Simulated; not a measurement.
`CCCCCCCCCCCCCCB(O)O`. Total charge 0; singlet. Geometry r2SCAN-D4/def2-SVP.

```xyz
48

C     4.803    4.707    4.209
C     4.047    3.384    4.221
C     3.238    3.139    2.949
C     2.486    1.809    2.959
C     1.581    1.571    1.748
C     2.323    1.461    0.415
C     1.417    1.221   -0.795
C     0.678   -0.116   -0.790
C    -0.145   -0.354   -2.052
C    -0.885   -1.690   -2.058
C    -1.728   -1.909   -3.312
C    -2.386   -3.288   -3.401
C    -3.308   -3.649   -2.232
C    -4.470   -2.680   -1.999
B    -5.472   -3.082   -0.832
O    -5.280   -4.175   -0.038
O    -6.588   -2.346   -0.549
H     4.112    5.560    4.101
H     5.514    4.752    3.366
H     5.377    4.859    5.136
H     3.370    3.349    5.094
H     4.759    2.549    4.362
H     2.514    3.966    2.811
H     3.918    3.186    2.079
H     3.215    0.980    3.038
H     1.873    1.757    3.878
H     1.000    0.648    1.922
H     0.836    2.388    1.681
H     2.901    2.385    0.241
H     3.069    0.646    0.482
H     2.027    1.283   -1.715
H     0.680    2.044   -0.868
H     1.411   -0.937   -0.670
H     0.011   -0.178    0.089
H    -0.877    0.468   -2.172
H     0.515   -0.297   -2.939
H    -1.525   -1.747   -1.158
H    -0.153   -2.515   -1.958
H    -2.499   -1.118   -3.374
H    -1.090   -1.766   -4.203
H    -2.966   -3.347   -4.341
H    -1.597   -4.058   -3.482
H    -2.705   -3.727   -1.305
H    -3.710   -4.663   -2.414
H    -5.045   -2.555   -2.938
H    -4.080   -1.667   -1.774
H    -4.483   -4.661   -0.278
H    -6.681   -1.588   -1.136
```

B3LYP takes the VWN-RPA correlation. Single mean-field runs in def2-TZVP are fitted with def2-universal-jkfit.

(1) Estimate the orbital energies around the gap (eV) with PBE-D4/def2-SVP, r2SCAN-D4/def2-TZVP, B3LYP-D4/6-31G, PBE0-D4/def2-SVP, ωB97X-V/def2-TZVP.

## Answers

(1) 
```json
{"orbital": "HOMO−13", "PBE-D4/def2-SVP": "-8.23", "r2SCAN-D4/def2-TZVP": "-8.63", "B3LYP-D4/6-31G": "-9.42", "PBE0-D4/def2-SVP": "-9.73", "ωB97X-V/def2-TZVP": "-12.25"}
{"orbital": "HOMO−12", "PBE-D4/def2-SVP": "-8.07", "r2SCAN-D4/def2-TZVP": "-8.49", "B3LYP-D4/6-31G": "-9.28", "PBE0-D4/def2-SVP": "-9.58", "ωB97X-V/def2-TZVP": "-12.12"}
{"orbital": "HOMO−11", "PBE-D4/def2-SVP": "-7.99", "r2SCAN-D4/def2-TZVP": "-8.43", "B3LYP-D4/6-31G": "-9.23", "PBE0-D4/def2-SVP": "-9.50", "ωB97X-V/def2-TZVP": "-12.05"}
{"orbital": "HOMO−10", "PBE-D4/def2-SVP": "-7.89", "r2SCAN-D4/def2-TZVP": "-8.26", "B3LYP-D4/6-31G": "-9.02", "PBE0-D4/def2-SVP": "-9.34", "ωB97X-V/def2-TZVP": "-11.84"}
{"orbital": "HOMO−9", "PBE-D4/def2-SVP": "-7.74", "r2SCAN-D4/def2-TZVP": "-8.13", "B3LYP-D4/6-31G": "-8.91", "PBE0-D4/def2-SVP": "-9.20", "ωB97X-V/def2-TZVP": "-11.71"}
{"orbital": "HOMO−8", "PBE-D4/def2-SVP": "-7.61", "r2SCAN-D4/def2-TZVP": "-7.98", "B3LYP-D4/6-31G": "-8.76", "PBE0-D4/def2-SVP": "-9.05", "ωB97X-V/def2-TZVP": "-11.58"}
{"orbital": "HOMO−7", "PBE-D4/def2-SVP": "-7.52", "r2SCAN-D4/def2-TZVP": "-7.91", "B3LYP-D4/6-31G": "-8.71", "PBE0-D4/def2-SVP": "-8.96", "ωB97X-V/def2-TZVP": "-11.54"}
{"orbital": "HOMO−6", "PBE-D4/def2-SVP": "-7.52", "r2SCAN-D4/def2-TZVP": "-7.89", "B3LYP-D4/6-31G": "-8.67", "PBE0-D4/def2-SVP": "-8.95", "ωB97X-V/def2-TZVP": "-11.46"}
{"orbital": "HOMO−5", "PBE-D4/def2-SVP": "-7.46", "r2SCAN-D4/def2-TZVP": "-7.81", "B3LYP-D4/6-31G": "-8.55", "PBE0-D4/def2-SVP": "-8.86", "ωB97X-V/def2-TZVP": "-11.44"}
{"orbital": "HOMO−4", "PBE-D4/def2-SVP": "-7.41", "r2SCAN-D4/def2-TZVP": "-7.77", "B3LYP-D4/6-31G": "-8.49", "PBE0-D4/def2-SVP": "-8.84", "ωB97X-V/def2-TZVP": "-11.36"}
{"orbital": "HOMO−3", "PBE-D4/def2-SVP": "-7.23", "r2SCAN-D4/def2-TZVP": "-7.69", "B3LYP-D4/6-31G": "-8.30", "PBE0-D4/def2-SVP": "-8.76", "ωB97X-V/def2-TZVP": "-11.23"}
{"orbital": "HOMO−2", "PBE-D4/def2-SVP": "-7.05", "r2SCAN-D4/def2-TZVP": "-7.52", "B3LYP-D4/6-31G": "-8.25", "PBE0-D4/def2-SVP": "-8.60", "ωB97X-V/def2-TZVP": "-11.00"}
{"orbital": "HOMO−1", "PBE-D4/def2-SVP": "-7.00", "r2SCAN-D4/def2-TZVP": "-7.35", "B3LYP-D4/6-31G": "-8.09", "PBE0-D4/def2-SVP": "-8.43", "ωB97X-V/def2-TZVP": "-10.87"}
{"orbital": "HOMO", "PBE-D4/def2-SVP": "-6.77", "r2SCAN-D4/def2-TZVP": "-7.26", "B3LYP-D4/6-31G": "-7.97", "PBE0-D4/def2-SVP": "-8.33", "ωB97X-V/def2-TZVP": "-10.81"}
{"orbital": "LUMO", "PBE-D4/def2-SVP": "0.41", "r2SCAN-D4/def2-TZVP": "0.38", "B3LYP-D4/6-31G": "1.48", "PBE0-D4/def2-SVP": "1.28", "ωB97X-V/def2-TZVP": "2.33"}
{"orbital": "LUMO+1", "PBE-D4/def2-SVP": "0.71", "r2SCAN-D4/def2-TZVP": "0.81", "B3LYP-D4/6-31G": "1.54", "PBE0-D4/def2-SVP": "1.71", "ωB97X-V/def2-TZVP": "2.95"}
{"orbital": "LUMO+2", "PBE-D4/def2-SVP": "0.97", "r2SCAN-D4/def2-TZVP": "1.04", "B3LYP-D4/6-31G": "2.12", "PBE0-D4/def2-SVP": "1.85", "ωB97X-V/def2-TZVP": "3.01"}
{"orbital": "LUMO+3", "PBE-D4/def2-SVP": "0.99", "r2SCAN-D4/def2-TZVP": "1.08", "B3LYP-D4/6-31G": "2.29", "PBE0-D4/def2-SVP": "1.88", "ωB97X-V/def2-TZVP": "3.10"}
{"orbital": "LUMO+4", "PBE-D4/def2-SVP": "1.08", "r2SCAN-D4/def2-TZVP": "1.17", "B3LYP-D4/6-31G": "2.46", "PBE0-D4/def2-SVP": "1.97", "ωB97X-V/def2-TZVP": "3.18"}
{"orbital": "LUMO+5", "PBE-D4/def2-SVP": "1.20", "r2SCAN-D4/def2-TZVP": "1.32", "B3LYP-D4/6-31G": "2.60", "PBE0-D4/def2-SVP": "2.08", "ωB97X-V/def2-TZVP": "3.43"}
```

Wall-clock times with 48 atoms in the input: PBE-D4/def2-SVP single point, 5.5 s; B3LYP-D4/6-31G single point, 6 s; PBE0-D4/def2-SVP single point, 10 s; r2SCAN-D4/def2-TZVP single point, 11 s; wB97X-V/def2-TZVP single point, 14 s. They ran on one NVIDIA H100 GPU, with 2 threads of AMD EPYC 7R13. Launch command: `dft run in.yaml --threads 2 --pin off --events-out ev --progress --plain --max-ram 32768MiB --backend cuda --devices 0, --max-vram 18GiB`. The times give a sense of scale, and aren't a controlled comparison. The hosts and some GPUs were shared, and the program was a development build.
